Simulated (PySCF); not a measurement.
# Ionisation energy of Pa⁷⁰⁺ by level of theory

Pa⁷⁰⁺ [Ar] 3d3 (4F) → Pa⁷¹⁺ [Ar] 3d2 (3F), as a difference of total energies. Computed with PySCF 2.14 in an uncontracted even-tempered set (17 s from 22 bohr⁻², ratio 2.5; 13 p from 29 bohr⁻², ratio 2.5; 7 d from 29 bohr⁻², ratio 2.5; 4 f from 100 bohr⁻², ratio 2.7; 3 g from 160 bohr⁻², ratio 2.7), with scalar relativity by spin-free X2C-1e. Correlated levels: outer shells: [Ne] frozen; virtual orbitals above 40 to 60 times the deepest correlated orbital energy dropped. The calculations carry no spin-orbit coupling.

```tsv
method	ionisation energy (eV)
UHF	8494.9
LDA	8492.1
PBE	8492.7
PBE0	8493.7
r2SCAN	8496.0
M06	8496.5
BHandHLYP	8494.8
MP2 (outer shells)	8495.0
SCS-MP2 (outer shells)	8494.6
```

Spin-orbit coupling is strong in these open shells (close to jj coupling). The scalar numbers leave it out and a first-order estimate fails, so it can dominate the gap to the real levels.

Breit and QED terms and the two-electron picture change are absent.

For comparison: 8590 ± 60 eV (theoretical estimate listed by NIST; NIST Atomic Spectra Database, ionization energies).
